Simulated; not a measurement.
Cl I, 17 electrons, occupied as [Ne] 3s2 3p5. All-electron calculation, Dirac Kohn-Sham, revPBE, spin-unpolarised, spherical densities, finite nucleus; open shells are shared between the two j in proportion to 2j + 1; Fermi nuclear charge, rms radius 3.3654 fm. Program: a radial shooting solver on a logarithmic mesh with Libxc functionals.

Normalised radial functions P(r) = r R(r) (large component), r in bohr:

| r | 2s1/2 | 2p3/2 |
|---|---|---|
| 0.008821 | 0.2941 | 0.0113 |
| 0.01002 | 0.3269 | 0.0145 |
| 0.0113 | 0.3600 | 0.0182 |
| 0.01274 | 0.3952 | 0.0228 |
| 0.01448 | 0.4349 | 0.0290 |
| 0.01633 | 0.4737 | 0.0363 |
| 0.01841 | 0.5137 | 0.0454 |
| 0.02076 | 0.5541 | 0.0565 |
| 0.0236 | 0.5967 | 0.0713 |
| 0.0266 | 0.6349 | 0.0884 |
| 0.03 | 0.6700 | 0.1092 |
| 0.03382 | 0.7002 | 0.1345 |
| 0.03844 | 0.7245 | 0.1672 |
| 0.04334 | 0.7372 | 0.2041 |
| 0.04887 | 0.7375 | 0.2480 |
| 0.0551 | 0.7221 | 0.2998 |
| 0.06262 | 0.6848 | 0.3645 |
| 0.0706 | 0.6271 | 0.4349 |
| 0.07961 | 0.5443 | 0.5149 |
| 0.09048 | 0.4259 | 0.6111 |
| 0.102 | 0.2854 | 0.7106 |
| 0.115 | 0.1168 | 0.8181 |
| 0.1297 | -0.0777 | 0.9314 |
| 0.1474 | -0.3086 | 1.0551 |
| 0.1662 | -0.5395 | 1.1694 |
| 0.1874 | -0.7744 | 1.2770 |
| 0.2113 | -1.0014 | 1.3717 |
| 0.2401 | -1.2194 | 1.4510 |
| 0.2707 | -1.3863 | 1.4982 |
| 0.3052 | -1.5040 | 1.5131 |
| 0.3469 | -1.5644 | 1.4889 |
| 0.3911 | -1.5545 | 1.4269 |
| 0.441 | -1.4812 | 1.3283 |
| 0.4972 | -1.3517 | 1.1977 |
| 0.5651 | -1.1661 | 1.0317 |
| 0.6372 | -0.9658 | 0.8618 |
| 0.7184 | -0.7592 | 0.6897 |
| 0.81 | -0.5643 | 0.5269 |
| 0.9206 | -0.3851 | 0.3741 |
| 1.038 | -0.2516 | 0.2563 |
| 1.17 | -0.1528 | 0.1650 |
| 1.32 | -0.0855 | 0.0990 |
| 1.5 | -0.0417 | 0.0526 |
| 1.691 | -0.0192 | 0.0266 |
| 1.907 | -0.0079 | 0.0122 |
| 2.167 | -0.0027 | 0.0047 |
| 2.443 | -0.0008 | 0.0017 |
| 2.755 | -0.0002 | 0.0005 |
| 3.106 | 0.0000 | 0.0001 |
| 3.53 | 0.0000 | 0.0000 |
| 3.98 | 0.0000 | 0.0000 |
| 4.488 | 0.0000 | 0.0000 |
| 5.06 | 0.0000 | 0.0000 |
| 5.751 | 0.0000 | 0.0000 |
| 6.484 | 0.0000 | 0.0000 |

2s1/2: eigenvalue -252.75 eV, 1 radial node at r = 0.124 bohr, <r> = 0.444 bohr, 90 % of the charge inside 0.694 bohr. 2p3/2: eigenvalue -190.96 eV, 0 radial nodes, <r> = 0.407 bohr, 90 % of the charge inside 0.676 bohr.

Run time: the calculation behind this took 0.08 s of wall time on one thread (processor not recorded).
